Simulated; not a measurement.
The first iterations of a band of CH$_{2}$FOSi (6 atoms, charge 0, multiplicity 2).

Theory: UKS CAM-B3LYP-D4/cc-pVDZ.

* movable images: 7
* climbing image: yes
* spring: 0.1 eV/Å²
* optimiser: quadratic models (default)
* start path: through a guess of the saddle point
* force threshold: 0.05 eV/Å
* iteration limit: 60
* end points: relaxed

Initial state:

```xyz
6
Properties=species:S:1:pos:R:3
O -0.080 1.186 -1.461
C -0.572 0.398 -0.691
Si 0.265 -0.131 0.957
F 1.872 0.203 0.905
H -1.586 -0.048 -0.884
H 0.102 -1.607 1.173
```

Final state:

```xyz
6
Properties=species:S:1:pos:R:3
O 0.116 -0.440 -1.094
C -0.672 0.229 -0.258
Si -0.112 0.577 1.491
F 1.359 -0.232 1.178
H -1.620 0.512 -0.734
H 0.930 -0.647 -0.583
```

| iteration | highest image above the first end (eV) | largest band force component (eV/Å) |
| --- | --- | --- |
| 1 | 5.267 | 13.615 |
| 2 | 3.377 | 3.671 |
| 3 | 2.888 | 1.415 |
| 4 | 2.556 | 1.351 |
| 5 | 2.546 | 0.773 |
| 6 | 2.514 | 0.929 |

Does the band converge within its limit, and where does its top end?

The forces met the threshold. It ended after 19 iterations with the highest image 2.494 eV above the first end. The profile has 2 maxima (images 3, 6) with wells between them (image 4): this band takes more than one step, which may be the mechanism or a detour left from its start path. Neighbouring images differ by up to 1.9 eV, so the band resolves the path poorly. Another band between the same ends (7 images) ends at a top of the same energy, where a vibrational analysis finds 1 clearly imaginary mode.

The run took 4.2 min on 2 threads of Arm Neoverse V2 (shared host), peak memory 0.19 GiB.
